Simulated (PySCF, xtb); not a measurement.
C2H7NSn, SMILES C[N](C)[SnH] (connectivity only; charge and spin as stated), neutral, multiplicity 1.

Harmonic wavenumbers (cm⁻¹) from GFN2-xTB (xtb 6.7.1) at its own minimum, in rising order: 175, 217, 223, 286, 305, 325, 492, 586, 986, 1047, 1082, 1123, 1180, 1234, 1375, 1411, 1421, 1465, 1474, 1489, 1502, 2902, 2909, 2927, 2935, 2961, 3034.

### Question
What does B3LYP-D3(BJ)/def2-SVP run with PySCF give at its own minimum? (An estimate is asked for; the answer gives what the named calculation found.)

### Answer
191, 238, 249, 306, 314, 330, 524, 640, 990, 1073, 1102, 1149, 1221, 1267, 1424, 1448, 1449, 1460, 1470, 1491, 1650, 2952, 2959, 2998, 3005, 3096, 3134. Paired by order, the mean absolute difference is 40 cm⁻¹ and the zero-point energies are 53.0 and 54.5 kcal/mol.
